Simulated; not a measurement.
Reactions of `O=C([SiH3])BO`.

Isolated molecules relaxed with PBE0-D4/def2-TZVP; ΔE leaves out vibrations. CCSD(T)/CBS adds triple-zeta CCSD(T) − MP2 to the extrapolated MP2 energy (def2 sets, frozen cores). This one scheme is used for every species. DFT in def2-TZVPP. B3LYP here is the variant with VWN-RPA as its local correlation; programs differ in this. One conformer a species, not always the lowest.

```csv
reaction,MP2/CBS(def2) (kJ/mol),B3LYP-D4 (kJ/mol),PBE0-D4 (kJ/mol),PBE-D4 (kJ/mol)
`O=C([SiH3])BO` → `[SiH3]B1OCO1`,-73,-60,-85,-74
`O=C([SiH3])BO` → `C[SiH]1OB1O`,-245,-214,-235,-226
`O=C([SiH3])BO` + `O[SiH2]F` → `O=C([SiH3])O[SiH2]F` + `BO`,-21,-26,-24,-23
`O=C([SiH3])BO` → `B[SiH](O)C=O`,76,77,77,79
`O=C([SiH3])BO` → `O=C[SiH2]BO`,9,5,0,-2
`O=C([SiH3])BO` + `COBF` → `OBOBF` + `CC(=O)[SiH3]`,-201,-193,-192,-185
`O=C([SiH3])BO` → `O=CBO[SiH3]`,-104,-97,-88,-78
`O=C([SiH3])BO` + silanol → `O=C([SiH3])O[SiH3]` + `BO`,-33,-38,-36,-37
`O=C([SiH3])BO` + `BC[SiH2]S` → `BC[SiH2]BO` + `O=C([SiH3])S`,76,64,60,46
`O=C([SiH3])BO` → `OC[SiH]1BO1`,5,25,5,7
```

Q: Give the CCSD(T)/CBS values in the same order. (Estimate.)

A: Computed: -71, -227, -19, 75, 6, -193, -99, -29, 75, 14 kJ/mol.

Largest T1 diagnostic: 0.017, for `O=C([SiH3])S`.

Wall-clock times of runs on species here (5 to 13 atoms): PBE-D4/def2-TZVPP single point (18 runs), 0.75 to 4.1 s each; PBE0-D4/def2-TZVP vibrational analysis (9 runs), 13 s to 3.4 min each. They ran on 2 to 4 threads of various AMD EPYC, Arm Neoverse and Intel Xeon processors (where recorded). Some hosts were shared, and the program was a development build.
